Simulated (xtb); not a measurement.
Al(Cl)(Me)(SiH3) (CH6AlClSi), SMILES [Al]([Cl])([CH3])[SiH3]. All values are semi-empirical tight-binding results from xtb (GFN2-xTB unless named), good for trends rather than for accurate numbers. Coordinates come from a GFN2-xTB optimisation.

Optimised geometry:

```xyz
10

Al    -0.0359    -0.2113     0.3090
Cl     1.9308    -0.2641    -0.2373
C     -0.4555    -1.2748     1.9486
H     -0.1945    -2.3324     1.8108
H     -1.5003    -1.2472     2.2705
H      0.1481    -0.9352     2.8011
Si    -1.5833     1.0839    -1.0334
H     -2.8295     1.4318    -0.3213
H     -2.0425     0.4146    -2.2696
H     -1.0398     2.3790    -1.4989
```
Charge 0, spin multiplicity 1.

A frequency run showed that this geometry is not a minimum.

For metal compounds this method's bond lengths and energies can be far off.

```
Item          Result
-----------  -------
orbital gap  3.61 eV
```

Computed atomic charges and the Wiberg bond orders between heavy atoms:
charges (e) Al1 0.23, Cl2 -0.21, C3 -0.22, H4 0.06, H5 0.04, H6 0.06, Si7 0.38, H8 -0.12, H9 -0.11, H10 -0.10. Bond orders Al1–Cl2 1.30, Al1–C3 1.03, Al1–Si7 0.90.
